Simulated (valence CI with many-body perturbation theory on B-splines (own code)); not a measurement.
# Energy levels of Pa LXI

Calculated by configuration interaction combined with many-body perturbation theory (CI+MBPT): three valence electrons over a frozen Dirac-Fock core [Ar] 3d10, radial functions for each j: 11 s, 11 p, 9 d, 7 f, 5 g, 2 h, 1 i, with the one-electron correlation potential Σ1, the two-electron term Σ2, the three-electron term Σ3, Breit, model QED; selected CI, second order for the rest (own B-spline code, finite nucleus).

No measured spectrum was set against this ion. As an estimate, large intervals hold to a few tenths of a per cent, small ones and those within an open d or f shell to about a per cent.

Levels 46 to 71 of 71, with energies above the lowest level, (4s^2 4p1/2) J=1/2. "Leading %" is the weight of the configuration and term that name the level; weights of strongly mixed levels are sums over their largest components and can fall short. In the jj column 3d3/2^4 stands for four electrons in 3d with j = 3/2. Lifetimes count E1, E2, E3, M1 and M2 decay at the calculated energies, and are blank where another channel may lead or the interval is too uncertain; long ones can be off by a factor of two.

```
No.  Configuration  Term    J  E (× 10³ cm⁻¹)  Leading %   Second component  Lifetime                Leading jj
 46       4s 4p 4d   2F°  7/2          8185.2         60  31 % 4s 4p 4d 4D°    748 fs     4s 4p3/2 4d5/2 (96 %)
 47       4s 4p 4d   2D°  3/2          8194.7         43  40 % 4s 4p 4d 2P°    737 fs     4s 4p3/2 4d5/2 (93 %)
 48       4s 4p 4d   2F°  7/2          8273.0         65  27 % 4s 4p 4d 4D°    249 fs     4s 4p3/2 4d5/2 (99 %)
 49       4s 4p 4d   2P°  1/2          8318.2         85   8 % 4s 4p 4d 4D°    774 fs     4s 4p3/2 4d5/2 (96 %)
 50       4s 4p 4d   2P°  3/2          8360.5         74   9 % 4s 4p 4d 4P°    233 fs     4s 4p3/2 4d5/2 (99 %)
 51       4s 4p 4d   2D°  5/2          8395.6         61  23 % 4s 4p 4d 2F°    210 fs     4s 4p3/2 4d5/2 (96 %)
 52         4p2 4d    2F  5/2          8766.5         50     39 % 4p2 4d 4F    476 fs  4p1/2 4p3/2 4d3/2 (96 %)
 53         4p2 4d    4F  3/2          8791.0         41     25 % 4p2 4d 4D    342 fs  4p1/2 4p3/2 4d3/2 (99 %)
 54         4p2 4d    4D  1/2          8794.8         81     15 % 4p2 4d 2P    347 fs  4p1/2 4p3/2 4d3/2 (99 %)
 55         4p2 4d    2G  7/2          8843.6         52     25 % 4p2 4d 2F    353 fs  4p1/2 4p3/2 4d3/2 (96 %)
 56         4p2 4f   2F°  5/2          8884.5         41    30 % 4p2 4f 4G°   1.19 ps      4p1/2^2 4f5/2 (99 %)
 57         4p2 4d    2D  3/2          8973.7         41     27 % 4p2 4d 2P    133 fs  4p1/2 4p3/2 4d3/2 (96 %)
 58         4p2 4d    2D  5/2          8989.2         35     18 % 4p2 4d 4F    139 fs  4p1/2 4p3/2 4d3/2 (93 %)
 59         4p2 4d    2P  1/2          8994.1         37     35 % 4p2 4d 4P    149 fs  4p1/2 4p3/2 4d3/2 (95 %)
 60         4p2 4f   2F°  7/2          9053.1         36    17 % 4p2 4f 4F°   1.91 ps      4p1/2^2 4f7/2 (99 %)
 61         4p2 4d    4D  7/2          9278.5         48     34 % 4p2 4d 4F    370 fs  4p1/2 4p3/2 4d5/2 (99 %)
 62         4p2 4d    2G  9/2          9314.3         62     33 % 4p2 4d 4F    578 fs  4p1/2 4p3/2 4d5/2 (95 %)
 63         4p2 4d    2P  3/2          9347.1         49     24 % 4p2 4d 4P    350 fs  4p1/2 4p3/2 4d5/2 (97 %)
 64         4p2 4d    2D  5/2          9360.8         38     32 % 4p2 4d 2F    385 fs  4p1/2 4p3/2 4d5/2 (94 %)
 65         4s 4d2    4F  3/2          9419.4         76     19 % 4s 4d2 2D    119 fs         4s 4d3/2^2 (95 %)
 66         4p2 4d    2F  7/2          9464.6         60     17 % 4p2 4d 4F    343 fs  4p1/2 4p3/2 4d5/2 (92 %)
 67         4p2 4d    4P  5/2          9465.8         40     30 % 4p2 4d 2D    260 fs  4p1/2 4p3/2 4d5/2 (94 %)
 68         4s 4d2    4F  5/2          9488.7         44     24 % 4s 4d2 2D    105 fs         4s 4d3/2^2 (88 %)
 69         4p2 4d    2D  3/2          9504.5         60     17 % 4p2 4d 2P    315 fs  4p1/2 4p3/2 4d5/2 (94 %)
 70         4p2 4d    2P  1/2          9507.6         55     36 % 4p2 4d 2S    385 fs  4p1/2 4p3/2 4d5/2 (94 %)
 71         4s 4d2    4P  1/2          9558.4         55     29 % 4s 4d2 2S    111 fs         4s 4d3/2^2 (93 %)
```

Cost: the run behind this took 1.8 min (wall time) on one thread of Arm Neoverse V1. The host was shared with other jobs.
